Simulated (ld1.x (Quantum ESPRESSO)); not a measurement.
Configuration tests for K (Z = 19) (TM)

* Element: potassium (K)
* Generator: ld1.x (Quantum ESPRESSO) 7.5
* Type: norm-conserving Troullier–Martins (Kleinman–Bylander form)
* Functional: LDA (PZ)
* Relativity: scalar-relativistic
* Frozen core: [Ne]
* Valence charge: 9
* Reference configuration: 3s2 3p6 3d0 4s0 4p1
* Partial waves: 3s (bound): rc 2.00 bohr; 3d (bound, empty): rc 4.20 bohr; 3p (bound): rc 1.80 bohr
* Local potential: the p channel
* Core correction: a·sin(br)/r model core inside 1.80 bohr

Occupied shells without a wave of their own: 4p. They enter only through the test configuration that unscreens the potential, and ld1.x also counts them in the model core charge.

Energies are relative to the spin-unpolarised reference configuration 3s2 3p6 3d0 4s0 4p1; without spin polarisation the order of configurations can differ from experiment. Spin-polarised rows fill each open shell by Hund’s rule, majority spin first.

ld1.x takes every shell without a wave as core, so the model core holds the 4p electrons as well and exchange and correlation see them twice. This cancels in the reference configuration, but the file is broken for other ones, and its errors say nothing about a proper core correction.

```csv
valence configuration,charge,ΔE all-electron (eV),error AE − PS (meV)
3s2 3p6 3d0 4s1 4p0,0,-1.630,+47
3s2 3p6 3d0 4s0 4p0,+1,2.776,-247
3s2 3p6 3d0 4s0.5 4p0,+0.5,0.079,-26
3s2 3p6 3d0.5 4s0.5 4p0,0,-0.380,+31
3s2 3p5 3d0 4s1 4p0,+1,23.332,+209
3s2 3p6 3d1 4s0 4p0,0,0.883,-23
3s1 3p6 3d0 4s1 4p0,+1,40.198,+137
3s2 3p6 3d0 4s0 4p1 (spin-polarised),0,-0.101,-35
3s2 3p6 3d0 4s1 4p0 (spin-polarised),0,-1.771,+7.8
```

Levels in the configuration 3s2 3p6 3d0 4s0.5 4p0:

| level | all-electron (eV) | pseudo (eV) |
| --- | --- | --- |
| 3s | -38.055 | -38.043 |
| 3p | -21.699 | -21.691 |
| 4s | -4.430 | -4.671 |

Run time: the run behind this took 3.3 s of wall time on one thread (processor not recorded).
